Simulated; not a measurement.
Relaxation of the cluster Ta2C2 with UKS PBE-D4/def2-TZVP.

```sh
$ dft run in.yaml --threads 4 --pin off --events-out ev --progress --plain --max-ram 3916MiB
```

```yaml
crystal:
  periodic: [false, false, false]
  atoms:
    - {symbol: Ta, position_ang: [0.838040, 0.834355, -0.515418]}
    - {symbol: Ta, position_ang: [-0.410940, -1.076859, 0.579324]}
    - {symbol: C, position_ang: [-0.057240, 0.718053, 1.188283]}
    - {symbol: C, position_ang: [-0.369860, -0.475549, -1.252189]}
basis:
  gaussian: {orbitals: def2-TZVP}
magnetization: {spin_polarized: true, initial_magnetization: 4}
hamiltonian: {xc: pbe, dispersion: d4}
scf: {lower_state_search: "off"}
output: {orbitals: {seedname: orbitals}}
relax: {f_tol: 0.02, max_steps: 100}
```

Hardware: 4 threads of Arm Neoverse V2 on a shared host. Wall time 14 s.

Positions (Å) and forces (eV/Å) at steps 1, 2, 3, 4, 6, 7 of 7:

```xyz
4
step=1 energy=-5169.7487 eV
Ta    0.838    0.834   -0.515    2.920    2.271   -1.485
Ta   -0.411   -1.077    0.579   -0.825   -3.461    1.798
C    -0.057    0.718    1.188   -0.971    0.887    0.440
C    -0.370   -0.476   -1.252   -1.124    0.303   -0.753
4
step=2 energy=-5169.8377 eV
Ta    1.009    0.883   -0.561   -1.699   -0.990    0.702
Ta   -0.379   -1.241    0.655    0.165    1.861   -0.931
C    -0.176    0.709    1.036    0.783   -0.374    0.241
C    -0.454   -0.351   -1.130    0.751   -0.497   -0.011
4
step=3 energy=-5170.1031 eV
Ta    0.936    0.855   -0.538   -0.187    0.028    0.010
Ta   -0.385   -1.167    0.620   -0.112    0.142   -0.055
C    -0.127    0.723    1.118    0.156   -0.060    0.072
C    -0.424   -0.411   -1.200    0.143   -0.109   -0.028
4
step=4 energy=-5170.1098 eV
Ta    0.920    0.862   -0.540    0.023    0.078   -0.041
Ta   -0.400   -1.158    0.617   -0.064   -0.055    0.035
C    -0.110    0.721    1.134    0.013   -0.040   -0.054
C    -0.410   -0.426   -1.211    0.028    0.016    0.060
4
step=6 energy=-5170.1109 eV rejected
Ta    0.914    0.874   -0.545    0.095    0.050   -0.037
Ta   -0.414   -1.158    0.620   -0.004   -0.102    0.050
C    -0.101    0.713    1.130   -0.041    0.043    0.028
C    -0.400   -0.429   -1.205   -0.050    0.009   -0.041
4
step=7 energy=-5170.1113 eV
Ta    0.919    0.871   -0.544   -0.001    0.005   -0.002
Ta   -0.409   -1.161    0.620   -0.005   -0.002    0.002
C    -0.105    0.715    1.129    0.003   -0.003   -0.002
C    -0.404   -0.426   -1.205    0.003   -0.001    0.003
```

In the def2 sets Ta takes a core potential; there is no spin–orbit coupling. At PBE-D4/def2-TZVP a singlet of charge 0 lies 1.95 eV below the quintet, each at its own geometry. The structure comes from a short search, and lower isomers may exist.
